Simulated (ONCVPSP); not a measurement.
U (Z = 92): one change to an ONCV potential, before and after

```json
{
  "Element": "uranium (U)",
  "Generator": "ONCVPSP 4.0.1",
  "Type": "optimised norm-conserving Vanderbilt (ONCV)",
  "Functional": "LDA (Perdew-Wang 92)",
  "Relativity": "scalar-relativistic",
  "Frozen core": "[Xe] 4f14 5d10 6s2",
  "Valence charge": "12",
  "Reference configuration": "5f3 6p6 6d2 7s1",
  "Partial waves": "7s: rc 3.15 bohr, ncon 4, nbas 8, qcut 1.7 1/bohr, 2 projectors, debl 1.8 Ha; 6p: rc 2.20 bohr, ncon 3, nbas 7, qcut 5.2 1/bohr, 2 projectors, debl 2.3 Ha; 6d: rc 4.00 bohr, ncon 4, nbas 8, qcut 4.5 1/bohr, 3 projectors, debl 3.6 Ha; 5f: rc 1.55 bohr, ncon 4, nbas 9, qcut 12.7 1/bohr, local",
  "Local potential": "the f channel",
  "Core correction": "none"
}
```

Change: d: qcut 2.9.

Cutoffs: the cutoffs (Ha) at which the residual kinetic energy of the hardest occupied pseudo-wave falls to 1 and 0.1 mHa per electron; they do not see the model core or the augmentation charge, which bear on the density cutoff. Errors are all-electron minus pseudo energies relative to the spin-unpolarised reference configuration.

Q: Predict the effect on cutoff, ghosts and configuration errors.

A: The potential gets neither clearly harder nor softer (52 Ha and 60 Ha → 52 Ha and 60 Ha); the bound ghosts move from p, s to d, p, s; the number of tests with a reliable result goes from 4 to 1.

```tsv
quantity	base	changed
cutoff, loose	52 Ha	52 Ha
cutoff, tight	60 Ha	60 Ha
loose cutoff by channel	s 1.9 Ha, p 9.8 Ha, d 4.7 Ha, f 52 Ha	s 1.9 Ha, p 9.8 Ha, d 3.5 Ha, f 52 Ha
bound ghosts	s, p	s, p, d
GHOST(+) flags under 300 eV	d at 177.8 eV	d at 185.9 eV
tests with a reliable result	4 of 4	1 of 4
error for 5f3 6p6 6d1 7s2, meV [ΔE -2.00 eV]	-4.8	+4.8
s: phases at 3.20 bohr within 0.05 rad from the reference energy up to (Ha; the scan ends near 5)	2.1	2.1
p: phases at 2.24 bohr within 0.05 rad from the reference energy up to (Ha; the scan ends near 5)	to the end of the scan	to the end of the scan
d: phases at 4.07 bohr within 0.05 rad from the reference energy up to (Ha; the scan ends near 5)	0.2	0.0
f: phases at 1.57 bohr within 0.05 rad from the reference energy up to (Ha; the scan ends near 5)	3.3	3.3
```

 A true bound ghost makes a file unfit for plane-wave use even where its test errors are small: the radial tests pick states by their node count and pass the ghost by.

The phases are scanned on a grid, which can step over a narrow ghost, so a range of agreement may be shorter than given.

Cost: of two timed runs behind this, the shorter took 6.1 s of wall time and the longer 6.9 s, on one thread (processor not recorded).
